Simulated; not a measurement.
**Relative stability**

Two relaxed structures of C₂H₄BO (charge +1), closed shell (PBE0-D4/def2-TZVP; forces vanish, vibrations not checked).

A:

```xyz
8
angstrom
C -0.5858 -1.9214 0.8252
B -0.3506 0.3538 -0.5708
C -0.4583 -0.8890 0.2110
O 0.7501 1.2387 -0.1912
H 1.3683 1.0202 0.5285
H 0.9224 2.0866 -0.6341
H -0.9923 0.7849 -1.4629
H -0.7038 -2.8383 1.3662
```

B:

```xyz
8
angstrom
C 0.2989 1.3808 -0.5371
B 0.0587 0.0348 0.0816
C 0.1179 -1.2371 0.8519
O -0.8912 -1.0584 0.0984
H 0.3952 2.1315 0.2584
H 1.2672 1.3753 -1.0540
H -0.4885 1.6787 -1.2304
H 0.2907 -2.1186 1.4708
```

Computed with an electronic-structure code (basis: def2-TZVPP); correlated methods freeze the cores. B3LYP uses VWN-RPA correlation.

Q: Which structure is lower at CCSD(T), and by how much? (An estimate is asked for; the value comes from the calculation.)

A: By the calculation: A, by 29.4 kJ/mol (electronic energy, against the other). By their contacts, A is C₂H₄BO ([CH][C][BH][OH2]), total charge +1 and B is C₂H₄BO ([CH3][B]1[CH][O]1), total charge +1.

All methods give the same order:

```tsv
method	E(B) − E(A) (kJ/mol)
PBE-D4	10.4
r2SCAN-D4	14.8
PBE0-D4	7.6
B3LYP-D4	29.7
wB97M-V	14.2
HF	26.2
MP2	38.2
CCSD	27.2
CCSD(T)	29.4
```

T1 diagnostic: at most 0.016.

Labels in which every atom is bracketed show which atoms are joined, not bond orders.

For scale, one of the runs: CCSD(T)/def2-TZVPP, 180 basis functions, launched by `dft run in.yaml --threads 2 --pin off --events-out ev --progress --plain --max-ram 4352MiB`. Time: 47 s of wall clock on 2 CPU threads of an Arm Neoverse V1; the host was shared. Peak host memory: 1.8 GiB.
